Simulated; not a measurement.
Reactions of CH7B2N, SMILES `BN(B)C`.

Calculated with an electronic-structure code (gas phase, PBE0-D4/def2-TZVP geometries, no zero-point term in ΔE). CCSD(T)/CBS adds triple-zeta CCSD(T) − MP2 to the extrapolated MP2 energy (def2 sets, frozen cores). Small cases extrapolate CCSD(T) itself. Functionals use def2-TZVPP. Open shells (•) are unrestricted, without spin–orbit coupling. Spin–orbit coupling would lower the free atoms: a little for B, C. Elements past krypton have def2 core potentials. For I outer-core shells are correlated without core-valence functions, so the limit isn't a true one: a few kJ/mol of doubt a bond, and 10 to 20 or more in all where bonds break to atoms. Each species was taken in one conformer, which may not be the lowest.

```csv
reaction,CCSD(T)/CBS(def2) (kJ/mol)
`BN(B)C` + `C=C(S)Cl` → `BSC(=C)Cl` + `BNC`,-2
`BN(B)C` + `C=C(N)I` → `C=C(I)NC` + `BNB`,-15
`BN(B)C` + `C1N[SiH2]1` → `BN1C[SiH2]1` + `BNC`,-45
`BN(B)C` + `N=CO` → `BOC=N` + `BNC`,?
`BN(B)C` + `C=CCN` → `BNCC=C` + `BNC`,-65
`BN(B)C` + `C=C([SiH3])S` → `BSC(=C)[SiH3]` + `BNC`,-10
`BN(B)C` → 2 B• + C• + 7 H• + N•,4092
`BN(B)C` + `C=C[SiH2]N` → `BN[SiH2]C=C` + `BNC`,?
`BN(B)C` + `N=CO` → `BN=CO` + `BNC`,-6
`BN(B)C` → `CBBN`,?
```

(1) Fill in the missing values. (Best estimate.)

Largest T1 diagnostic: 0.015, for `BN=CO`.

Extrapolated directly: `BN(B)C` → 2 B• + C• + 7 H• + N•.

Answers

(1) Computed: `BN(B)C` + `N=CO` → `BOC=N` + `BNC`: -14.2 kJ/mol; `BN(B)C` + `C=C[SiH2]N` → `BN[SiH2]C=C` + `BNC`: -44.8 kJ/mol; `BN(B)C` → `CBBN`: +46.6 kJ/mol.

Wall times of runs on species here (6 to 13 atoms): PBE0-D4/def2-TZVPP single point (19 runs), 0.85 to 6.5 s each; PBE0-D4/def2-TZVP vibrational analysis (17 runs), 23 s to 5.3 min each. They ran on 2 to 4 threads of various AMD EPYC, Arm Neoverse and Intel Xeon processors (where recorded). Some hosts were shared, so the times are rough. The program was a development build.
